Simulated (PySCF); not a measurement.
# Electron correlation in Rn⁺ (radon, charge +1)

[Xe] 4f14 5d10 6s2 6p5, 2P determinant. All numbers are calculated (PySCF 2.14, a scalar-relativistic core potential, in cc-pVTZ-PP with ECP60MDF (5s4p3d1f, 39 functions)). Frozen: 5s2 5p6 5d10; 7 electrons correlated.

MP2 pair energies summed by pair of shells (mhartree):

```
 pair  energy  share (%)
6p-6p  -62.80       63.2
6s-6p  -31.48       31.7
6s-6s   -5.14        5.2
```

Total MP2 correlation energy: -99.42 mhartree.

Same-spin part -22.62 and opposite-spin part -76.81 mhartree; SCS-MP2 scales them by 1/3 and 6/5 to -99.71 mhartree.

| level | correlation energy (mhartree) |
| --- | --- |
| CCSD | -115.12 |
| (T) | -2.74 |
| CCSD(T) | -117.86 |

Diagnostics: T1 = 0.0051, D1 = 0.0147, largest double amplitude 0.039.

Spin-orbit coupling, absent here, splits the open shell strongly.

Cost of the coupled-cluster step: 0.43 s of wall time on 1 thread of Neoverse-V1 (shared host), for 7 correlated electrons.
